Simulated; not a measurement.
Mo VIII, configuration [Ar] 3d10 4s2 4p4 4f1 (not the ground configuration). Method: scalar-relativistic Kohn-Sham, r2SCAN, spin-polarised, spherical densities, finite nucleus; open shells are filled with parallel spins first (spin-orbit coupling, left out, can overturn this in heavy ions); meta-GGA in the generalised Kohn-Sham scheme; Fermi nuclear charge, rms radius 4.4091 fm; computed with a radial shooting solver on a logarithmic mesh with Libxc functionals.

Unscreened Slater integrals over Kohn-Sham orbitals (cm^-1). They are taken over the spin-up orbitals.

| integral | value |
|---|---|
| F0(4f,4f) | 115570 |
| F2(4f,4f) | 59734 |
| F4(4f,4f) | 38644 |
| F6(4f,4f) | 28169 |
| F0(4f,4p) | 136000 |
| F2(4f,4p) | 64349 |
| G2(4f,4p) | 55312 |
| G4(4f,4p) | 37512 |
| F0(4f,4s) | 138500 |
| G3(4f,4s) | 42164 |
| F0(4f,3d) | 150510 |
| F2(4f,3d) | 22629 |
| F4(4f,3d) | 8618.2 |
| G1(4f,3d) | 11483 |
| G3(4f,3d) | 6595.8 |
| G5(4f,3d) | 4519.5 |
| F0(4p,4p) | 176310 |
| F2(4p,4p) | 94027 |
| F0(4p,4s) | 182200 |
| G1(4p,4s) | 125000 |
| F0(4p,3d) | 225810 |
| F2(4p,3d) | 55666 |
| G1(4p,3d) | 18293 |
| G3(4p,3d) | 17755 |
| F0(4s,4s) | 188900 |
| F0(4s,3d) | 238800 |
| G2(4s,3d) | 20599 |
| F0(3d,3d) | 484200 |
| F2(3d,3d) | 238920 |
| F4(3d,3d) | 151900 |

Derived for the open shells (J is the average intra-shell exchange parameter used in DFT+U). 4p: J = F2/5 = 18810 cm^-1. 4f: F4/F2 = 0.647, F6/F2 = 0.472, J = (286 F2 + 195 F4 + 250 F6)/6435 = 4920 cm^-1.

Run time: the calculation behind this took 0.22 s on one thread (processor not recorded).
